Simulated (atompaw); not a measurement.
## PBEsol PAW (atompaw) dataset for Al, scalar-relativistic all-electron reference.

Input for atompaw 4.2.0.5:

```
Al 13
GGA-PBESOL scalarrelativistic loggrid 1500 logderivrange -3 5 201
3 3 0 0 0 0
3 1 1
0 0 0
c
c
v
c
v
1
2.30 2.10 1.80 1.65
y
0.55
n
y
0.2
n
custom rrkj vanderbiltortho besselshape
2 0.5 ultrasoft
2.30
2.30
2.10
2.30
PWSCFOUT
UPFDX 0.0125d0 UPFXMIN -7.d0 UPFZMESH 13.d0
END
```

Command:

```bash
atompaw < Al.input > Al.log
```

Output (summary file):

```
Completed calculations for Al (AE)

 Exchange-correlation type: GGA, Perdew-Burke-Ernzerhof modified (PBEsol)

 Radial integration grid is logarithmic
 r0 =   6.0512684E-04 h =   7.8666489E-03   n =      1500 rmax =   8.0000000E+01

 Scalar relativistic calculation

 AEatom converged in  31 iterations
   nz     =  13.00
   delta  =       3.939877014621E-17

 All Electron Orbital energies:
  n  l      occupancy      energy
  1  0      2.0000000E+00 -1.1082375E+02
  2  0      2.0000000E+00 -7.9266217E+00
  3  0      2.0000000E+00 -5.6704575E-01
  2  1      6.0000000E+00 -5.1110552E+00
  3  1      1.0000000E+00 -1.9768052E-01

 Total energy
   Total                    :     -484.39227473549624

 ---
 Completed calculations for Al (SC)

 Exchange-correlation type: GGA, Perdew-Burke-Ernzerhof modified (PBEsol)

 Radial integration grid is logarithmic
 r0 =   6.0512684E-04 h =   7.8666489E-03   n =      1500 rmax =   8.0000000E+01

 Scalar relativistic calculation

 SCatom converged in   1 iterations
   nz     =  13.00
   delta  =       3.860402125259E-19

 Valence Electron Orbital energies:
  n  l      occupancy      energy
   3  0      2.0000000E+00 -5.6704575E-01
   3  1      1.0000000E+00 -1.9768052E-01

 Total energy
   Total                    :     -484.39227473549249
   Valence                  :      -38.21433271620010

 PAW parameters:
       lmax =            1
         rc =    2.3023095083796785
        irc =         1049
   rc_shape =    2.1114097624791648
    rc_vloc =    1.8039415976196989
    rc_core =    1.6543539811720838
   Vloc: Non norm-conserving form with l= 2;e=   5.0000E-01
   Projector type: RRKJ pseudization + Vanderbilt ortho.
   Bessel compensation charge shape zeroed at   2.1114E+00

 Number of basis functions     4
 No.   n  nodes  l      Energy         Cp coeff         Occ
  1    3    2    0   -0.5670458E+00  0.8829921E+02  0.2000000E+01
  2  999    3    0    0.5500000E+00  0.5684829E+01  0.0000000E+00
  3    3    1    1   -0.1976805E+00 -0.9709691E+03  0.1000000E+01
  4  999    2    1    0.2000000E+00 -0.1727102E+03  0.0000000E+00

 Eigenvalues of overlap operator (in the basis of projectors):
    1        9.32645899E-02
    2        1.05016694E+00
    3        6.83774609E+01
    4        1.84687816E+03

 Orbital leakage outside PAW augmentation regions
   orb  is_core?  %out_of_sphere
   1 0    T           0.00
   2 0    T           0.01
   3 0    F          54.27
   2 1    T           0.05
   3 1    F          76.43

 Summary of PAW energies
   Total valence energy     :    -38.21447381075730
   Smooth energy            :      2.73446688733682
   One center               :    -40.94894069809413
   Smooth kinetic           :      1.28765688050047
   Vloc energy              :     -0.43884677734720
   Smooth exch-corr         :     -2.05114155530982
   One-center xc            :    -33.79709694408776
```

The run took about 1.5 s on one core of a shared server CPU.
